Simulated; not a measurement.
Consider the redistribution: `O[SiH2]C[Si](O)(O)O` + `BOB` → `BO[Si](O)(O)O` + `BC[SiH2]O`.

Isolated molecules relaxed with PBE0-D4/def2-TZVP; ΔE leaves out vibrations. CCSD(T)/CBS adds triple-zeta CCSD(T) − MP2 to the extrapolated MP2 energy (def2 sets, frozen cores). This one scheme is used for every species. Functionals use def2-TZVPP. B3LYP here is the variant with VWN-RPA as its local correlation; programs differ in this. Each species was taken in one conformer, which may not be the lowest.

`O[SiH2]C[Si](O)(O)O`:

Cartesian coordinates in Å:
```
O -1.372 -1.583 -1.428
Si -0.309 -0.416 -1.876
C 0.987 -0.168 -0.548
Si 0.251 0.335 1.068
O 1.243 0.284 2.365
O -0.305 1.878 1.021
O -0.946 -0.771 1.323
H -1.550 -1.591 -0.478
H 0.281 -0.832 -3.172
H -0.993 0.901 -2.077
H 1.700 0.598 -0.873
H 1.540 -1.105 -0.419
H 1.618 1.119 2.650
H -0.802 2.147 0.246
H -1.341 -0.795 2.197
```

`BOB`:

```xyz
7

B     0.963    0.714    0.166
O    -0.202    0.179    0.636
B    -0.996   -0.685   -0.063
H     1.348    0.426   -0.932
H     1.556    1.460    0.889
H    -1.990   -1.076    0.474
H    -0.679   -1.019   -1.170
```

`BO[Si](O)(O)O`:

```xyz
11

B     0.084    1.810   -0.971
O    -0.213    0.497   -0.954
Si   -0.149   -0.634    0.237
O    -0.503   -0.042    1.707
O    -1.294   -1.751   -0.026
O     1.376   -1.207    0.136
H    -0.030    2.406   -2.005
H     0.455    2.362    0.034
H     0.134    0.549    2.110
H    -1.450   -2.015   -0.934
H     1.590   -1.974    0.668
```

`BC[SiH2]O`:

Z-matrix (Å, degrees):
```
C
Si 1 1.887
B 1 1.533 2 110.4
H 1 1.096 2 103.9 3 -122.2
H 1 1.095 2 103.3 3 122.5
O 2 1.648 1 110.9 3 -175.7
H 2 1.488 1 109.1 3 62.3
H 2 1.481 1 110.9 3 -59.4
H 3 1.198 1 120.7 2 88.3
H 3 1.198 1 120.8 2 -88.4
H 6 0.958 2 117.9 1 -67.9
```

Problem. Is it downhill or uphill in electronic energy at CCSD(T)/CBS, and by how much? (An estimate is asked.)

Solution. Computed: Uphill: ΔE = +13.7 kJ/mol.

Problem. What do these levels give: PBE-D4, r2SCAN-D4, B3LYP-D4, ωB97X-V, PBE, r2SCAN, PBE0, B3LYP, MP2/def2-TZVPP, CCSD/def2-TZVPP, MP2/def2-QZVPP, SCS-MP2/def2-QZVPP? (Best estimate.)

Solution. The program gave: PBE-D4 17.4, r2SCAN-D4 10.4, B3LYP-D4 15.1, ωB97X-V 15.8, PBE 13.5, r2SCAN 9.1, PBE0 12.3, B3LYP 8.8, MP2/def2-TZVPP 15.0, CCSD/def2-TZVPP 11.0, MP2/def2-QZVPP 14.5, SCS-MP2/def2-QZVPP 12.0 kJ/mol.

Largest T1 diagnostic among the species: 0.012.

In def2-TZVPP, CCSD(T) changes the Hartree–Fock value by +12.5 kJ/mol (the triples alone add +2.6 kJ/mol) and MP2 changes it by +13.9 kJ/mol. The D4 term adds +6.3 kJ/mol with B3LYP and +3.7 kJ/mol with PBE0; it sums over pairs of atoms, weighted by their polarisabilities, and B3LYP, whose exchange is more repulsive, gets the larger term.

Wall-clock times of runs on species here (7 to 15 atoms): PBE-D4/def2-TZVPP single point (4 runs), 1.1 to 7 s each on 2 to 4 threads, plus one NVIDIA H100 GPU for one of the runs; r2SCAN-D4/def2-TZVPP single point (4 runs), 1.6 to 9.5 s each on 2 to 4 threads, plus one NVIDIA H100 GPU for one of the runs; wB97X-V/def2-TZVPP single point (4 runs), 2.1 to 9 s each on 2 to 4 threads, plus one NVIDIA H100 GPU for one of the runs; MP2/def2-QZVPP single point (3 runs), 14 to 25 s each on 2 to 4 threads, plus one NVIDIA H100 GPU for one of the runs; CCSD(T)/def2-QZVPP single point, 71 s on 4 threads; CCSD(T)/def2-TZVPP single point (4 runs), 5.5 s to 4.8 min each on 2 to 4 threads, plus one NVIDIA H100 GPU for one of the runs. They ran on various AMD EPYC, Arm Neoverse and Intel Xeon processors. The hosts and some GPUs were shared with other jobs. The program was a development build.
